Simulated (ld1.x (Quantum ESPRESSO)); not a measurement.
**Building the ultrasoft potential for polonium (PBE, scalar-relativistic).**

* Element: polonium (Po)
* Generator: ld1.x (Quantum ESPRESSO) 7.5
* Type: ultrasoft
* Functional: PBE
* Relativity: scalar-relativistic
* Frozen core: [Xe] 4f14
* Valence charge: 16
* Reference configuration: 5d10 6s1 6p5
* Partial waves: 6s (bound): rcut 1.95, rcutus 2.10 bohr; 6s channel at -1 Ry: rcut 1.95, rcutus 2.10 bohr; 6p (bound): rcut 1.95, rcutus 2.50 bohr; 6p channel at -0.15 Ry: rcut 1.95, rcutus 2.50 bohr; 5d (bound): rcut 0.80, rcutus 1.10 bohr; 5d channel at -0.8 Ry: rcut 0.80, rcutus 1.10 bohr
* Local potential: all-electron potential smoothed inside 1.80 bohr (lloc = -1)
* Core correction: Bessel-smoothed model core inside 1.00 bohr
* Augmentation charge: built from norm-conserving waves at rcut, not smoothed further

* Cutoffs needed: 90 Ry and 180 Ry (the cutoffs (Ry, on a coarse ladder) from which the occupation-weighted sum of valence levels, in a spherical-Bessel basis at the reference potential, stays within 10 and 1 mRy of its value at 400 Ry)
* Ghost test: ghost state, extra bound levels that the all-electron valence spectrum of the same l lacks: s at -21.3 eV; a true bound ghost makes a file unfit for plane-wave use (spherical-Bessel basis up to 400 Ry, 20 bohr box)
* Configuration tests: test run stopped at test 1 of 7 (negative rho)
* Lowest eigenvalue of the overlap operator: 0.26 (s channel)

Time and hardware: the calculation behind this needed 2.4 s (wall time) on one thread (processor not recorded).
